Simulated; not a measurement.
Consider the hydrogenolysis of a Ga–O bond: `C[O][GaH][SeH]` + H₂ → `[GaH2][SeH]` + CH₃OH.

Program: an electronic-structure code. Geometries: PBE0-D4/def2-TZVP. ΔE: electronic, gas phase. CCSD(T)/CBS is the MP2 limit (def2-TZVPP, def2-QZVPP) plus CCSD(T) − MP2 in def2-TZVPP, frozen cores. This one scheme is used for every species. DFT in def2-TZVPP. For Ga, Se outer-core shells are correlated without core-valence functions, which leaves a few kJ/mol of doubt a bond. Scalar relativity is left out up to krypton. One conformer a species, not always the lowest.

`C[O][GaH][SeH]`:

Cartesian coordinates in Å:
```
C -1.345 0.833 -0.145
O -0.480 -0.275 -0.147
Ga 1.253 -0.151 0.241
Se 2.359 -2.178 0.135
H -1.786 0.963 -1.140
H -2.159 0.668 0.568
H -0.846 1.773 0.126
H 1.892 1.221 0.608
H 1.111 -2.854 -0.245
```

H₂:

Cartesian coordinates in Å:
```
H 0.081 0.280 0.233
H -0.081 -0.280 -0.233
```

`[GaH2][SeH]`:

```xyz
5

Ga   -0.430   -0.112   -0.572
Se    0.811    1.118    0.956
H    -0.470   -1.664   -0.417
H    -1.152    0.729   -1.670
H     1.241   -0.071    1.703
```

CH₃OH:

Z-matrix (Å, degrees):
```
C
O 1 1.409
H 1 1.097 2 112.4
H 1 1.090 2 107.0 3 -118.5
H 1 1.097 2 112.4 3 123.0
H 2 0.959 1 108.5 3 -61.6
```

```csv
level,ΔE (kcal/mol)
r2SCAN0-D4,8.6
HF/def2-SVP,4.3
CCSD(T)/def2-SVP,10.1
MP2/CBS(def2),11.7
```

What does CCSD(T)/CBS give? (An estimate is asked.)

The program gave: +9.8 kcal/mol. The listed levels differ from it by -1.2, -5.5, 0.3, 1.9 kcal/mol.

What do rigid-rotor, harmonic-oscillator terms from PBE0-D4/def2-TZVP frequencies (298.15 K, 1 bar) make of the CCSD(T)/CBS value? (Best estimate.)

Computed: ΔZPE = +3.9 kcal/mol, ΔH = +12.4 kcal/mol, ΔS = 33 J/(mol·K), ΔG = +10.0 kcal/mol.

Largest T1 diagnostic among the species: 0.013.

From BLYP to BHLYP (50 % exact exchange), in def2-TZVPP and without D4, ΔE moves by −1.9 kcal/mol. Leaving LDA and LC-ωPBE aside and taking each functional with its dispersion term where it has one, the values, not all of them listed here, spread over 3.6 kcal/mol, from HSE06-D4 to BLYP-D4. LDA lies +0.7 kcal/mol from PBE without D4.

CCSD(T)/CBS has its own doubt, a few kJ/mol and more with outer-core shells, so smaller differences from it don't rank the levels.

Wall times of runs on species here (2 to 9 atoms): BLYP-D4/def2-TZVPP single point (4 runs), 0.1 to 2.9 s each on 2 to 4 threads; PBE0-D4/def2-TZVPP single point (4 runs), 0.05 to 7 s each on 2 to 4 threads; r2SCAN0-D4/def2-TZVPP single point (4 runs), 0.15 to 11 s each on 2 to 4 threads; PBE0-D4/def2-TZVP relaxation (4 runs), 0.15 to 66 s each on 2 to 4 threads; MP2/def2-QZVPP single point (2 runs), 11 to 40 s each on 2 to 4 threads; CCSD(T)/def2-QZVPP single point (2 runs), 0.15 to 87 s each on 2 threads. The processor was Arm Neoverse V1 (where recorded). Some hosts were shared with other jobs. The program was a development build.
